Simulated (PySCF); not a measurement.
Si2GeH7SClO

Si2GeH7SClO is a small molecule, neutral, singlet. The structure, one conformer, was relaxed in the gas phase by PBE0-D3(BJ)/def2-SVP. No frequency run checks that it is a minimum.

SMILES: [SiH3]S[SiH](Cl)[O][GeH3]

Coordinates in Å:
```
Si1     0.144   -2.213   -0.808
O2     -0.983   -1.221   -0.150
Ge3    -1.850    0.219   -0.791
S4      2.033   -1.222   -0.931
Si5     1.862   -0.117    0.914
Cl6    -0.374   -2.705   -2.747
H7      0.206   -3.455   -0.007
H8     -2.206    1.043    0.451
H9     -0.894    0.968   -1.731
H10    -3.098   -0.290   -1.526
H11     3.236    0.378    1.210
H12     0.938    1.046    0.769
H13     1.382   -0.995    2.021
```

Shieldings: GIAO PBE0/pcSseg-1. Shifts are against computed references at the same level: H TMS (σ 31.27 ppm), Si TMS (σ 352.0 ppm). Core levels by delta-SCF with SCAN, pcX-2 on the ionised atom and pcseg-1 elsewhere, spin-free X2C (2p3/2 is the spin-free 2p value less a third of a first-order spin-orbit splitting); from the vacuum level, for chosen atoms.

(1) Give the NMR and core-level values of the distinct atoms.

(2) Which of Si1, Si5 holds its core electrons tightest, and by how much against the loosest?

(3) By CAM-B3LYP/def2-SVPD (TDDFT singlets, Tamm-Dancoff triplets, ionisation by delta-SCF), where does absorption start, and what does vertical ionisation take?

Results:

(1) 
| atoms | bonded to | σ (ppm) | δ (ppm) | core level (eV) |
| --- | --- | --- | --- | --- |
| Si1 | 1 Cl + 1 O + 1 S + 1 H | 349.6 | 2.4 | 2p3/2 108.31 |
| O2 | 1 Ge + 1 Si | 271.2 | - | 1s 537.80 |
| Ge3 | 1 O + 3 H | 1420.3 | - | - |
| S4 | 2 Si | 734.3 | - | 2p3/2 168.85 |
| Si5 | 1 S + 3 H | 407.0 | -55.0 | 2p3/2 107.44 |
| Cl6 | 1 Si | 837.1 | - | 2p3/2 205.93 |
| H7 | 1 Si | 25.45 | 5.82 | - |
| H8 H9 H10 | 1 Ge | 26.06 | 5.21 | - |
| H11 H12 H13 | 1 Si | 26.74 | 4.52 | - |

Values are those of this one static structure, with the three H of a rotating XH3 group averaged; atoms that internal rotation interchanges would show their mean in an NMR spectrum.

(2) Si1 (bonded to 1 Cl + 1 O + 1 S + 1 H), by 0.87 eV over Si5 (bonded to 1 S + 3 H).

(3) The lowest singlet lies at 6.30 eV (f 0.007), the strongest of the first 6 at 7.22 eV (f 0.030), the lowest triplet at 5.93 eV; vertical ionisation takes 9.68 eV.

Shieldings and excitations lack spin-orbit coupling, which matters at and next to atoms heavier than Zn.

The 3 runs behind this took 4 min in all, one thread each of Arm Neoverse V1 on a shared host, launched as `OMP_NUM_THREADS=1 python cluster_run.py task.json out`.
